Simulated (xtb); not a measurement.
Intended: F6Se, charge -1, doublet, geometry from GFN2-xTB (a state made from the parent by changing its charge; the spin is typed, not shown lowest), atoms displaced at random by about 0.06 Å a coordinate, xtb 6.7.1 with GFN2-xTB.

The xtb input:
```
$ xtb mol.xyz --gfn 2 --chrg -1 --uhf 1 --opt --iterations 3 --json

# file mol.xyz
7

F      1.13205187    -1.76464031    -0.26181803
Se     0.08850802     0.09416482    -0.05044828
F      1.42357253     1.57056781    -0.16720665
F     -1.27742765    -1.09202279     0.37841119
F     -1.18894028     0.10119744    -1.62818462
F      0.62847610    -0.08021808     1.55937238
F     -1.07932119     1.34941177     0.50835798
```

Output, abridged:

```
          :  Broyden damping             0.4000000          :
          :  net charge                         -1          :
          :  unpaired electrons                  1          :
          ...................................................

 iter      E             dE          RMSdq      gap      omega  full diag
   1    -31.6850530 -0.316851E+02  0.941E+00    7.28       0.0  T
   2    -31.8430665 -0.158013E+00  0.421E+00    5.64       1.0  T
   3    -31.8516160 -0.854945E-02  0.217E+00    5.11       1.0  T

   *** convergence criteria cannot be satisfied within 3 iterations ***

         #    Occupation            Energy/Eh            Energy/eV
      -------------------------------------------------------------
         1        2.0000           -0.6799859             -18.5034
       ...           ...                  ...                  ...
        19        2.0000           -0.3199869              -8.7073
        20        2.0000           -0.3166054              -8.6153
        21        2.0000           -0.3105428              -8.4503
        22        2.0000           -0.3076625              -8.3719
        23        2.0000           -0.3068585              -8.3500
        24        2.0000           -0.3038522              -8.2682
ERROR STOP

Error termination. Backtrace:
        25        1.0000           -0.2579792              -7.0200 (HOMO)
        26                         -0.0700328              -1.9057 (LUMO)
        27                         -0.0339167              -0.9229
        28                          0.0145592               0.3962
        29                          0.3645633               9.9203
        30                          0.3969146              10.8006
       ...                                ...                  ...
        33                          1.6478059              44.8391
      -------------------------------------------------------------
                  HL-Gap            0.1879464 Eh            5.1143 eV
             Fermi-level           -0.2224467 Eh           -6.0531 eV

########################################################################
[ERROR] Program stopped due to fatal error
-3- Single point calculation terminated
-2- xtb_calculator_singlepoint: Electronic structure method terminated
-1- scf: Self consistent charge iterator did not converge
########################################################################

abnormal termination of xtb
```

Task: Diagnose this run.

Result: --iterations 3 is too few SCF cycles. The run doesn't converge: `-1- scf: Self consistent charge iterator did not converge`. Mend: leave the default.
```diff
-$ xtb mol.xyz --gfn 2 --chrg -1 --uhf 1 --opt --iterations 3 --json
+$ xtb mol.xyz --gfn 2 --chrg -1 --uhf 1 --opt --json
```
The mended run converges to -31.85672 Eh.
